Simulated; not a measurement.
Results of a calculation; reference values are marked as such.
Effect of the nuclear size on the hassium ion Hs3+, [Rn] 5f14 6d4 7s1. Level of theory: Dirac Kohn-Sham, LDA (Slater exchange, Perdew-Wang correlation), spin-unpolarised, spherical densities, finite nucleus; open shells are shared between the two j in proportion to 2j + 1; Fermi nuclear charge, rms radius 5.97 fm (a radial shooting solver on a logarithmic mesh with Libxc functionals). The rms radius is varied about that value; shifts are against it.

rms radius (fm),total energy shift (eV),density at nucleus (e/bohr^3),1s1/2 shift (meV),2s1/2 shift (meV),6s1/2 shift (meV),6p1/2 shift (meV),7s1/2 shift (meV),6d5/2 shift (meV),7p1/2 (empty) shift (meV)
4.8926,-596,2.893e+07,-217000,-44000,-196,-19.8,-30.9,6.60,-1.48
5.7757,-107,2.516e+07,-39100,-7920,-35.3,-3.59,-5.55,1.19,-0.269
5.9666,0,2.448e+07,0.000,0.000,0.000,0.000,0.000,0.000,0.000
6.5155,312,2.273e+07,113000,23000,103,10.5,16.1,-3.46,0.789
7.1778,694,2.095e+07,253000,51100,228,23.4,35.8,-7.69,1.77

Slopes of the eigenvalues against <r^2> in GHz/fm^2, as finite differences over the two radii next to the reference (eigenvalue slopes, not the field-shift constants of lines): 1s1/2 4060000, 2s1/2 822000, 6s1/2 3670, 6p1/2 374, 7s1/2 576, 6d5/2 -124, 7p1/2 (empty) 28.1.

Cost: 5 timed runs behind this took 0.31 to 0.33 s of wall time each (median 0.31 s), on one thread (processor not recorded).
